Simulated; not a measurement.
Reaction (formal loss of a carbene): `C[O][In]([Cl])[Br]` → `[CH2]` (triplet) + `[OH][In]([Cl])[Br]`

Calculated with an electronic-structure code (gas phase, PBE0-D4/def2-TZVP geometries, no zero-point term in ΔE). CBS: MP2 limit from def2 TZ/QZ plus the TZ coupled-cluster correction, frozen cores. This one scheme is used for every species. Functionals use def2-TZVPP. Triplets are unrestricted, without spin–orbit coupling. def2 core potentials past Kr. For Br, In outer-core shells are correlated without core-valence functions, which leaves a few kJ/mol of doubt a bond. Scalar relativity is left out up to krypton. Each species was taken in one conformer, which may not be the lowest.

`C[O][In]([Cl])[Br]`:

```xyz
8

C     0.966    0.710    0.706
O     0.394    0.601   -0.579
In   -1.041   -0.669   -0.980
Cl   -1.958   -0.685   -3.083
Br   -1.772   -2.213    0.769
H     2.055    0.760    0.603
H     0.625    1.628    1.196
H     0.731   -0.133    1.368
```

`[CH2]` (triplet):

```xyz
3

C    -0.011    0.276    0.005
H    -0.314   -0.133   -0.946
H     0.325   -0.142    0.941
```

`[OH][In]([Cl])[Br]`:

```xyz
5

O    -1.388   -0.754    0.046
In    0.425   -0.006   -0.017
Cl    0.660    2.293    0.001
Br    2.358   -1.470   -0.110
H    -2.056   -0.063    0.080
```

```json
{"level": "PBE-D4", "ΔE (kcal/mol)": "91.6"}
{"level": "r2SCAN0-D4", "ΔE (kcal/mol)": "83.1"}
{"level": "B2PLYP", "ΔE (kcal/mol)": "87.8"}
{"level": "MP2/def2-QZVPP", "ΔE (kcal/mol)": "90.3"}
```

Question: What does CCSD(T)/CBS give? (Best estimate.)

Answer: The calculation gave: +89.4 kcal/mol. The listed levels differ from it by 2.2, -6.3, -1.6, 0.9 kcal/mol.

Question: What do rigid-rotor, harmonic-oscillator terms from PBE0-D4/def2-TZVP frequencies (298.15 K, 1 bar) make of the CCSD(T)/CBS value? (An estimate is asked.)

Answer: The calculation gave: ΔZPE = -6.7 kcal/mol, ΔH = +83.9 kcal/mol, ΔS = 143 J/(mol·K), ΔG = +73.7 kcal/mol. Open shells count their whole term as degenerate. Modes under 50 cm⁻¹ make the entropy rough.

Largest T1 diagnostic among the species: 0.014.

From BLYP to BHLYP (50 % exact exchange), in def2-TZVPP and without D4, ΔE moves by −2.2 kcal/mol. At CCSD(T), def2-SVP lies −1.2 kcal/mol from the extrapolated value and def2-TZVPP −2.2 kcal/mol. The D4 term adds +2.2 kcal/mol with B3LYP and +1.2 kcal/mol with PBE0; it sums over pairs of atoms, weighted by their polarisabilities, and B3LYP, whose exchange is more repulsive, gets the larger term.

B3LYP here is the variant with VWN-RPA as its local correlation; programs differ in this.

CCSD(T)/CBS has its own doubt, a few kJ/mol and more with outer-core shells, so smaller differences from it don't rank the levels.

Wall-clock times of runs on species here (3 to 8 atoms): PBE-D4/def2-TZVPP single point (3 runs), 0.5 to 4.2 s each on 2 to 4 threads; CCSD(T)/def2-SVP single point (3 runs), 0.46 to 6 s each on 2 to 4 threads, plus one NVIDIA H100 GPU for one of the runs; r2SCAN0-D4/def2-TZVPP single point (3 runs), 0.81 to 11 s each on 2 to 4 threads; CCSD(T)/def2-TZVPP single point (3 runs), 1 to 76 s each on 2 to 4 threads, plus one NVIDIA H100 GPU for one of the runs; MP2/def2-QZVPP single point (2 runs), 7 to 15 s each on 2 to 4 threads, plus one NVIDIA H100 GPU for one of the runs; PBE0-D4/def2-TZVP vibrational analysis (3 runs), 1.9 s to 2.2 min each on 2 to 4 threads, plus one NVIDIA H100 GPU for one of the runs. The processor was AMD EPYC 7R13 (where recorded). Some hosts and some GPUs were shared, so the times are rough. The program was a development build.
